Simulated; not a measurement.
Input (RI-MP2/cc-pVQZ):
A basis named .json is the Basis Set Exchange file of that set.

Input:
```yaml
crystal:
  periodic: [false, false, false]
  atoms:
    - {symbol: B, position_ang: [0.00046236, 0.01056595, 0.81325036]}
    - {symbol: B, position_ang: [-0.00046236, -0.01056595, -0.81325036]}
    - {symbol: H, position_ang: [1.01413362, 0.01099510, 1.44912932]}
    - {symbol: H, position_ang: [-1.01248534, 0.02667211, 1.45007783]}
    - {symbol: H, position_ang: [0.00700754, 0.99439047, -1.46277208]}
    - {symbol: H, position_ang: [-0.00865582, -1.03205767, -1.43643507]}
basis:
  gaussian:
    orbitals: cc-pVQZ
    fitting: {mean_field: def2-universal-jkfit, correlation: cc-pVQZ-RIFIT.json}
magnetization: {spin_polarized: false}
correlation: {method: mp2, electrons: outside_noble_gas}
```

Output:

```
Functional definition: HF
integrals: 0.14 GiB planned
222 factors; integrals over basis functions are off by at most 4.5e0 eV
mean field: 0.37 GiB planned
mean field evaluation 1: about -1404.4760 eV, gradient 1.5e1 eV
mean field evaluation 2: about -1405.4863 eV, gradient 4.1e0 eV
mean field evaluation 4: about -1405.5886 eV, gradient 1.7e-1 eV
mean field -1405.58886744 eV, -51.6544381360 hartree, gradient 1.7e-6 eV, S^2 0.000000; 0 other end points of the search recorded, 0 dependent functions left out
2 core orbitals not correlated
484 factors; their error is unknown
reference -1405.58886744 eV, -51.6544381360 hartree; 5, 5 occupied and 223, 223 virtual orbitals, 484 factors
second order -5.91120375 eV of doubles, -0.00000000 eV of singles
Total energy: -1411.50007118 eV, -51.8716708669 hartree
```
